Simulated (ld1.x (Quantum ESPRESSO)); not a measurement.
thorium ultrasoft: all-electron and pseudo phase curves

```json
{"Element": "thorium (Th)", "Generator": "ld1.x (Quantum ESPRESSO) 7.5", "Type": "ultrasoft", "Functional": "LDA (PZ)", "Relativity": "fully relativistic", "Frozen core": "[Xe] 4f14 5d10", "Valence charge": "12", "Reference configuration": "5f1 6s2 6p6 6d1 7s2 7p0", "Partial waves": "6s (bound): rcut 1.95, rcutus 2.15 bohr; 7s (bound): rcut 1.95, rcutus 2.15 bohr; 6p (bound): rcut 2.45, rcutus 2.50 bohr; 7p (bound, empty): rcut 2.45, rcutus 2.50 bohr; 6d (bound): rcut 2.45, rcutus 3.05 bohr; 6d channel at 0.45 Ry: rcut 2.45, rcutus 3.05 bohr; 5f (bound): rcut 1.20, rcutus 1.50 bohr; 5f channel at 0.35 Ry: rcut 1.20, rcutus 1.50 bohr", "Local potential": "all-electron potential smoothed inside 2.90 bohr (lloc = -1)", "Core correction": "none", "Augmentation charge": "PSQ, radius 1.35 bohr"}
```

Open shells are filled in proportion to 2j + 1 (rel_dist='average').

The phase is arctan(r·u′/u) with u = r·R(r), unwrapped; energies in Ry, scanned from -5 to 5 Ry. A pole is an energy at which the radial function vanishes at the test radius. The pseudo phase is shifted by a multiple of π to meet the all-electron one at the reference energy, and phase errors are pseudo minus all-electron; the curves can meet again beyond the range given. Levels narrower than the energy grid can be missing from the lists of poles.

```csv
channel,radius (bohr),reference energy (Ry),"poles, all-electron","poles, pseudo",unbroken range about the reference energy with phases within 0.05 rad,phase error 1 Ry above the reference energy (rad)
s,3.30,-0.31,"-3.14, 1.89","-3.14, 1.83",-2.5 to 3.6,-0.003
p1/2,3.30,-0.12,"-1.89, 2.83","-1.89, 2.12",below 0.7,-0.050
p3/2,3.30,-0.08,"-1.23, 3.59","-1.23, 2.62",below 1.1,+0.024
d3/2,3.30,-0.20,0.59,0.59,below 2.3,-0.000
d5/2,3.30,-0.17,0.71,0.71,below 2.4,-0.000
f5/2,3.30,-0.12,"0.00, 3.35","0.00, 3.38",the whole range,+0.000
f7/2,3.30,-0.08,"0.06, 3.40","0.06, 3.43",the whole range,+0.000
```

A Bessel basis up to 400 Ry misses an occupied level by 0.05 Ry, so cutoffs and ghosts were not judged. Its overlap operator is not positive definite in a basis up to 400 Ry (lowest eigenvalue s -1.04, p3/2 -3.22), so the file is unfit for use: the generalised eigenproblem breaks down once the basis is large enough, and its test numbers describe a broken file.

Phases in the s channel:

```
E (Ry)  all-electron  pseudo
 -5.00         1.418   1.418
 -4.48         1.405   1.405
 -3.96         1.384   1.385
 -3.44         1.322   1.323
 -2.92        -1.723  -1.722
 -2.40        -1.782  -1.792
 -1.88        -1.831  -1.833
 -1.36        -1.907  -1.908
 -0.84        -2.070  -2.071
 -0.32        -2.640  -2.640
  0.20        -4.037  -4.040
  0.72        -4.480  -4.483
  1.24        -4.623  -4.627
  1.76        -4.698  -4.704
  2.28        -4.751  -4.760
  2.80        -4.800  -4.814
  3.32        -4.856  -4.885
  3.84        -4.943  -5.018
  4.36        -5.136  -5.483
  4.88        -5.965  -7.120
```

Timing: the calculation behind this took 3 s on one thread (processor not recorded).
